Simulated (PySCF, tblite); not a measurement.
Isomers of C5H11Si2 (doublet state), one GFN2-xTB conformer each. Single-point energies are computed at B3LYP/pcH-1 (PySCF, gas phase, no added dispersion term), electronic only. GFN2-xTB treats the open shell by occupation alone, and not every SCF solution was tested for stability.

Task: Rank them by B3LYP/pcH-1 energy, lowest first (kJ/mol).
A. `[CH2:1][C:2](=[CH2:3])[SiH:4]1[CH2:5][SiH2:6][CH2:7]1` (doublet state) with H–C1–C2–C3 0° and 180°, C1–C2–Si4–C5 131°
B. `[H]/[C:1]=[C:2]([CH3:3])\[C:4]([SiH3:5])=[CH:6]/[SiH3:7]` (doublet state) with C1–C2–C4–Si5 119°
C. `[CH:1]#[C:2][C@H:3]([SiH3:4])[CH:5][CH2:6][SiH3:7]` (doublet state) with C2–C3–C5–C6 -141°, C3–C5–C6–Si7 89°
D. `[CH2:1]=[C:2]([CH3:3])[Si:4]1[CH2:5][SiH2:6][CH2:7]1` (doublet state) with C1–C2–Si4–C5 137°
E. `[CH2:1]=[C:2]([CH3:3])/[C:4]([SiH2:5])=[CH:6]\[SiH3:7]` (doublet state) with C1–C2–C4–Si5 118°
F. `[CH2:1]=[C:2]([CH3:3])/[C:4]([SiH3:5])=[CH:6]\[SiH2:7]` (doublet state) with C1–C2–C4–Si5 138°
G. `[CH2:1]=[C:2]([CH3:3])[Si@H:4]1[CH:5][SiH2:6][CH2:7]1` (doublet state) with C1–C2–Si4–C5 137°

Result: D (0.0), A (3.3), G (47.7), F (115.8), E (118.4), B (212.8), C (214.0).

As drawn, the lowest has a four-membered ring, which the highest lacks. Neighbours under 21 kJ/mol apart (C=C(C)[Si]1C[SiH2]C1 and [CH2]C(=C)[SiH]1C[SiH2]C1; C=C(C)/C([SiH3])=C\[SiH2] and C=C(C)/C([SiH2])=C\[SiH3]; [H]/[C]=C(C)\C([SiH3])=C/[SiH3] and C#C[C@H]([SiH3])[CH]C[SiH3]) can change places with a better method, another conformer or zero-point energy. GFN2-xTB itself gives, in the same order: 65.6, 87.7, 124.9, 0.0, 11.4, 127.8, 93.8. GFN2-xTB puts C=C(C)/C([SiH3])=C\[SiH2] lowest instead; measured from each level's own lowest isomer, the values differ by up to 120.2 kJ/mol (C#C[C@H]([SiH3])[CH]C[SiH3]: 93.8 against 214.0).

Task: What happens when harmonic zero-point energies from GFN2-xTB frequencies are added?

Result: 
```csv
SMILES,ZPE (kJ/mol),electronic (kJ/mol),with ZPE (kJ/mol)
C=C(C)[Si]1C[SiH2]C1,362.9,0.0,10.8
[CH2]C(=C)[SiH]1C[SiH2]C1,348.8,3.3,0.0
C=C(C)[Si@H]1[CH][SiH2]C1,350.3,47.7,45.9
C=C(C)/C([SiH3])=C\[SiH2],340.6,115.8,104.2
C=C(C)/C([SiH2])=C\[SiH3],339.7,118.4,106.1
[H]/[C]=C(C)\C([SiH3])=C/[SiH3],328.6,212.8,189.3
C#C[C@H]([SiH3])[CH]C[SiH3],327.8,214.0,189.7
```

The zero-point energies span 35.1 kJ/mol. [CH2]C(=C)[SiH]1C[SiH2]C1 becomes the lowest.

Task: As an exercise, what shares would exp(−E/RT) give at 2000 K from these electronic energies alone (no entropy, no degeneracies)?

Result: RT = 16.629 kJ/mol: C=C(C)[Si]1C[SiH2]C1 53.2 %, [CH2]C(=C)[SiH]1C[SiH2]C1 43.7 %, C=C(C)[Si@H]1[CH][SiH2]C1 3.0 %, C=C(C)/C([SiH3])=C\[SiH2] 0.1 %, C=C(C)/C([SiH2])=C\[SiH3] under 0.1 %, [H]/[C]=C(C)\C([SiH3])=C/[SiH3] under 0.1 %, C#C[C@H]([SiH3])[CH]C[SiH3] under 0.1 %.

Wall times with 18 atoms in the input: PySCF (7 runs), 85 s to 2.2 min each. They ran on one thread of various AMD EPYC and Arm Neoverse processors. The hosts were shared, so the times are rough.
